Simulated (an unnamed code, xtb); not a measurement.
System: chloro(trimethyl)germane, C₃H₉ClGe, charge 0, multiplicity 1. SMILES: [CH3][Ge]([Cl])([CH3])[CH3]

Atoms: C1, Ge2, C3, C4, Cl5, H6, H7, H8, H9, H10, H11, H12, H13, H14. Bonds: C1-Ge2, C1-H6, C1-H7, C1-H8, Ge2-C3, Ge2-C4, Ge2-Cl5, C3-H9, C3-H10, C3-H11, C4-H12, C4-H13, C4-H14.

Optimised bond lengths (Å) and angles (degrees) at several levels: GFN-FF with xtb; GFN2-xTB with xtb; HF/def2-TZVP with the unnamed code; PBE/def2-TZVP with the unnamed code; PBE0/def2-TZVP with the unnamed code.

```
coordinate  GFN-FF  GFN2-xTB  HF/def2-TZVP  PBE/def2-TZVP  PBE0/def2-TZVP
----------  ------  --------  ------------  -------------  --------------
C1-Ge2       1.946     1.993         1.955          1.964      (withheld)
C1-H6        1.086     1.085         1.085          1.099      (withheld)
C1-H7        1.086     1.086         1.083          1.097      (withheld)
Ge2-C3       1.946     1.993         1.955          1.964      (withheld)
Ge2-Cl5      2.151     2.134         2.192          2.205      (withheld)
Ge2-C1-H6    110.0     110.6         110.2          110.0           110.2
H6-C1-H7     109.1     108.5         108.6          108.9      (withheld)
```

Q: Complete the blanks.

A: 
- C1-Ge2, PBE0/def2-TZVP: 1.947
- C1-H6, PBE0/def2-TZVP: 1.092
- C1-H7, PBE0/def2-TZVP: 1.090
- Ge2-C3, PBE0/def2-TZVP: 1.947
- Ge2-Cl5, PBE0/def2-TZVP: 2.184
- H6-C1-H7, PBE0/def2-TZVP: 108.8
